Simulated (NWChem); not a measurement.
```csv
,SMILES,formula,geometry optimised at
A,[NH]=[V]([F])([F])[Cl],VNHClF2,PBE0/def2-SVP
B,C(F)(F)(F)BCl,CHBClF3,B3LYP/6-31G* (spherical d)
C,O[Se][SeH],H2Se2O,PBE0/def2-SVP
D,[Si@@H](F)(C#C)[SiH3],C2H5FSi2,PBE0/def2-SVP
```

Rank by dipole moment, lowest first, as NWChem gives it at CAM-B3LYP/6-31G*. Flexible species stand in one conformer each, which need not be the lowest.

C (0.80 D), B (1.33 D), D (1.76 D), A (2.75 D)
